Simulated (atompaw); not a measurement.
**LDA (PW92) PAW (atompaw) dataset for silver (Ag), scalar-relativistic all-electron reference.**

Ag, PAW, made with atompaw 4.2.0.5 (LDA (PW92), scalar-relativistic). Core [Ar] 3d10, reference 4s2 4p6 4d10 5s1 5p0. Waves: 4s (bound): rc 1.05 bohr; 5s (bound): rc 1.35 bohr; 4p (bound): rc 1.65 bohr; 5p (bound, empty): rc 1.95 bohr; 4d (bound): rc 1.95 bohr; 4d channel at 0.6 Ry: rc 1.95 bohr. Local part: vpsmatchnc scheme with l = 3 at 0 Ry, radius 1.55 bohr. Core correction: smooth core density matched at 1.60 bohr. Augmentation charge: sinc compensation charge, radius 1.55 bohr; PAW radius 1.95 bohr; waves and projectors: custom rrkj gramschmidtortho.

All-electron outer shells of the reference configuration (LDA (PW92), scalar-relativistic, ld1.x):

```tsv
shell	level (eV)	outermost node (bohr)	outermost maximum (bohr)
3p	-557.21	0.15	0.32
3d	-358.89	–	0.27
4s	-95.08	0.44	0.82
4p	-58.67	0.44	0.87
4d	-7.66	0.43	1.04
5s	-4.71	1.11	2.49
5p	-0.84	1.25	3.67
```

Q: Does the generator finish with these settings?

A: No. atompaw 4.2.0.5 stopped with "atompaw: The overlap operator has at least one negative eigenvalue!": the overlap operator built from these waves and projectors is not positive definite.

Timing: the atompaw run behind this lasted 2.7 s of wall time on one thread (processor not recorded).
